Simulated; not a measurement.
Compare A (`OCC[SiH3]`) with its isomer B (`CC[SiH2]O`).

Program: an electronic-structure code. Geometries: PBE0-D4/def2-TZVP. ΔE: electronic, gas phase. CBS: MP2 limit from def2 TZ/QZ plus the TZ coupled-cluster correction, frozen cores. DFT in def2-TZVPP. B3LYP here is the variant with VWN-RPA as its local correlation; programs differ in this. Each species was taken in one conformer, which may not be the lowest.

Task: Which isomer does CCSD(T)/CBS put lower? Give the gap. (Estimate.)

Result: The calculation gave: B, by 41.7 kcal/mol.

Task: Give E(B) − E(A) in kcal/mol with ωB97M-V, CCSD/def2-TZVPP, B2PLYP, MP2/def2-TZVPP, B3LYP-D4, B3LYP, LDA (SPW92). (Estimate.)

Result: Computed: ωB97M-V -41.1, CCSD/def2-TZVPP -41.2, B2PLYP -41.6, MP2/def2-TZVPP -43.0, B3LYP-D4 -40.8, B3LYP -40.5, LDA (SPW92) -38.2. None reverses the order clearly.

Task: Does the order hold for the free energy at 298.15 K (harmonic terms from PBE0-D4)? (Estimate.)

Result: The calculation gave: Yes: G(B) − G(A) = -41.0 kcal/mol, for one conformer each.

Largest T1 diagnostic: 0.010.

From BLYP to BHLYP (50 % exact exchange), in def2-TZVPP and without D4, E(B) − E(A) moves by −2.1 kcal/mol. Leaving LDA and LC-ωPBE aside and taking each functional with its dispersion term where it has one, the values, not all of them listed here, spread over 3.6 kcal/mol, from BHLYP-D4 to revPBE-D4.

Wall times of runs on species here (12 atoms): revPBE-D4/def2-TZVPP single point (2 runs), 1 to 1.5 s each; PBE0-D4/def2-TZVPP single point (2 runs), 1.3 to 2 s each; wB97M-V/def2-TZVPP single point (2 runs), 4.1 to 8.5 s each; PBE0-D4/def2-TZVP vibrational analysis (2 runs), 65 to 92 s each. They ran on 4 threads of Arm Neoverse V2 or Intel Xeon Platinum 8581C. The hosts were shared, so the times are rough. The program was a development build.
